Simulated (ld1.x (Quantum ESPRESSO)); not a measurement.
Pseudopotential generation for Cu: PAW, PBEsol, scalar-relativistic.

```json
{
 "Element": "copper",
 "Generator": "ld1.x (Quantum ESPRESSO) 7.5",
 "Type": "PAW",
 "Functional": "PBEsol",
 "Relativity": "scalar-relativistic",
 "Frozen core": "[Ne]",
 "Valence charge": "19",
 "Reference configuration": "3s2 3p6 3d10 4s1 4p0",
 "Partial waves": "3s (bound): rcut 0.95, rcutus 1.00 bohr; 4s (bound): rcut 0.95, rcutus 1.00 bohr; 3p (bound): rcut 1.10, rcutus 1.45 bohr; 4p (bound, empty): rcut 1.10, rcutus 1.45 bohr; 3d (bound): rcut 0.95, rcutus 1.30 bohr; 3d channel at 2.2 Ry: rcut 0.95, rcutus 1.30 bohr",
 "Local potential": "all-electron potential smoothed inside 0.80 bohr (lloc = -1)",
 "Core correction": "Bessel-smoothed model core, default radius (core density twice the valence density)",
 "Augmentation charge": "PSQ, radius 0.90 bohr"
}
```

All-electron outer shells of the reference configuration (PBEsol, scalar-relativistic, ld1.x):

```tsv
shell	level (eV)	outermost node (bohr)	outermost maximum (bohr)
2s	-1061.45	0.07	0.20
2p	-916.42	–	0.16
3s	-114.40	0.29	0.61
3p	-72.00	0.26	0.62
3d	-5.06	–	0.60
4s	-4.61	0.89	2.27
4p	-0.64	0.98	3.56
```

Results:

```json
{
  "Largest excitation error": "-633 meV (all-electron minus pseudo) for 3s2 3p6 3d8 4s0 4p0, out of 7 test configurations",
  "Lowest eigenvalue of the overlap operator": "-3.98 (s channel); it is negative, so in a basis up to 400 Ry S is not positive definite and the file is unfit for use",
  "Density cutoff estimated by the generator": "632 Ry"
}
```

The ghost test of this file was not conclusive. Its overlap operator is not positive definite in a basis up to 400 Ry (lowest eigenvalue s -3.98, p -1.72), so the file is unfit for use: the generalised eigenproblem breaks down once the basis is large enough, and its test numbers describe a broken file.

Generation and tests took about 2.8 s on one core of a shared server CPU.
